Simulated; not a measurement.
Relaxation of BrClGaH$_{3}$O (7 atoms, charge 0, multiplicity 1), to a largest force component of 0.03 eV/Å in at most 50 steps.

The calculation used RKS LDA/def2-SVP.

```xyz
7
Properties=species:S:1:pos:R:3
Ga -0.021 0.115 -0.079
H -0.066 0.176 1.489
Cl 1.779 0.464 -1.133
O -1.432 -0.163 -1.100
H -2.249 -0.311 -0.585
Br 0.699 -3.015 1.578
H 0.406 -1.572 1.915
```

Task: Where does it end, and by what steps?

Result: It did not converge within its limit. The force dipped under the threshold on the way, but the program's further checks kept it going. After 49 steps the energy has fallen by 0.557 eV; H7 moved furthest, 1.71 Å. Parted: Br6–H7 (1.51 → 1.99 Å). Joined: Ga1–Br6 (3.61 → 2.38 Å), Cl3–H7 (3.91 → 1.40 Å).

```tsv
step	energy less start (eV)	largest force component (eV/Å)	accepted
0	0.0000	1.255	yes
2	-0.0822	0.187	yes
4	-0.1300	0.514	yes
6	-0.1734	0.342	yes
8	-0.2101	0.471	yes
10	-0.2201	0.028	yes
12	-0.2226	0.186	yes
14	-0.2291	0.029	yes
16	-0.2166	0.614	no
18	-0.2352	0.183	yes
20	-0.2388	0.132	yes
22	-0.2431	0.056	yes
24	-0.2498	0.388	yes
26	-0.2799	0.839	yes
28	-0.4112	0.308	yes
30	-0.4675	0.422	no
32	-0.5002	0.183	yes
34	-0.5050	0.057	yes
36	-0.5076	0.068	yes
38	-0.5122	0.165	yes
40	-0.5224	0.203	yes
42	-0.5275	0.076	yes
44	-0.5284	0.026	yes
46	-0.5290	0.397	yes
48	-0.4366	2.322	no
49	-0.5566	0.141	yes
```

```xyz
7
Properties=species:S:1:pos:R:3
Ga -0.464 -0.290 0.566
H -0.535 1.026 1.386
Cl 1.920 -0.468 -0.168
O -1.385 -0.706 -0.884
H -2.006 -0.001 -1.157
Br 0.050 -2.312 1.715
H 1.536 -1.554 0.627
```

The run took 47 s on 4 threads of Arm Neoverse V1, with other jobs on the host, peak memory 0.17 GiB.
